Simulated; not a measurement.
Results of a calculation; reference values are marked as such.
I1.5+, 51.5 electrons, occupied as [Kr] 4d10 5s2 5p(up 2, down 1.5) (fractional occupations, a model configuration).

Code: a radial shooting solver on a logarithmic mesh with Libxc functionals. Model: scalar-relativistic Kohn-Sham, PBE, spin-polarised, spherical densities, point nucleus.

Energy parts (eV):
| part | energy |
|---|---|
| total | -193627.162 |
| kinetic | 203248.868 |
| electron-nucleus | -467765.347 |
| Hartree | 75802.468 |
| exchange-correlation | -4913.151 |

Orbitals (lengths in bohr, moments of r in powers of bohr; r(90%) holds 90 % of the orbital's charge):
[
 {"orbital": "1s up", "occ.": "1", "eigenvalue (eV)": "-33000.14", "<1/r>": "56.84", "r(90%)": "0.0490"},
 {"orbital": "1s down", "occ.": "1", "eigenvalue (eV)": "-33000.12", "<1/r>": "56.84", "r(90%)": "0.0490"},
 {"orbital": "2s up", "occ.": "1", "eigenvalue (eV)": "-5111.250", "<1/r>": "13.02", "r(90%)": "0.181"},
 {"orbital": "2s down", "occ.": "1", "eigenvalue (eV)": "-5111.241", "<1/r>": "13.02", "r(90%)": "0.181"},
 {"orbital": "2p up", "occ.": "3", "eigenvalue (eV)": "-4588.946", "<1/r>": "12.46", "r(90%)": "0.167"},
 {"orbital": "2p down", "occ.": "3", "eigenvalue (eV)": "-4588.931", "<1/r>": "12.46", "r(90%)": "0.167"},
 {"orbital": "3s up", "occ.": "1", "eigenvalue (eV)": "-1043.522", "<1/r>": "4.668", "r(90%)": "0.461"},
 {"orbital": "3s down", "occ.": "1", "eigenvalue (eV)": "-1043.507", "<1/r>": "4.668", "r(90%)": "0.461"},
 {"orbital": "3p up", "occ.": "3", "eigenvalue (eV)": "-874.2861", "<1/r>": "4.437", "r(90%)": "0.468"},
 {"orbital": "3p down", "occ.": "3", "eigenvalue (eV)": "-874.2683", "<1/r>": "4.437", "r(90%)": "0.468"},
 {"orbital": "3d up", "occ.": "5", "eigenvalue (eV)": "-620.9037", "<1/r>": "4.200", "r(90%)": "0.453"},
 {"orbital": "3d down", "occ.": "5", "eigenvalue (eV)": "-620.8867", "<1/r>": "4.200", "r(90%)": "0.453"},
 {"orbital": "4s up", "occ.": "1", "eigenvalue (eV)": "-195.4506", "<1/r>": "1.886", "r(90%)": "1.07"},
 {"orbital": "4s down", "occ.": "1", "eigenvalue (eV)": "-195.4131", "<1/r>": "1.886", "r(90%)": "1.07"},
 {"orbital": "4p up", "occ.": "3", "eigenvalue (eV)": "-142.4150", "<1/r>": "1.727", "r(90%)": "1.16"},
 {"orbital": "4p down", "occ.": "3", "eigenvalue (eV)": "-142.3763", "<1/r>": "1.727", "r(90%)": "1.16"},
 {"orbital": "4d up", "occ.": "5", "eigenvalue (eV)": "-65.0876", "<1/r>": "1.443", "r(90%)": "1.40"},
 {"orbital": "4d down", "occ.": "5", "eigenvalue (eV)": "-65.0255", "<1/r>": "1.443", "r(90%)": "1.40"},
 {"orbital": "5s up", "occ.": "1", "eigenvalue (eV)": "-31.2109", "<1/r>": "0.6855", "r(90%)": "2.75"},
 {"orbital": "5s down", "occ.": "1", "eigenvalue (eV)": "-30.8316", "<1/r>": "0.6868", "r(90%)": "2.75"},
 {"orbital": "5p up", "occ.": "2", "eigenvalue (eV)": "-20.0104", "<1/r>": "0.5685", "r(90%)": "3.32"},
 {"orbital": "5p down", "occ.": "1.5", "eigenvalue (eV)": "-19.6148", "<1/r>": "0.5679", "r(90%)": "3.33"}
]

The highest occupied level is 5p down at -19.615 eV. Summed over all electrons, <r^2> = 45.84 bohr^2, which gives a Langevin (diamagnetic) susceptibility term of -36.3 x 10^-6 cm^3/mol. The density falls to 0.001 e/bohr^3 at r = 4.05 bohr.

Cost: the calculation behind this needed 0.22 s (wall time) on one thread (processor not recorded).
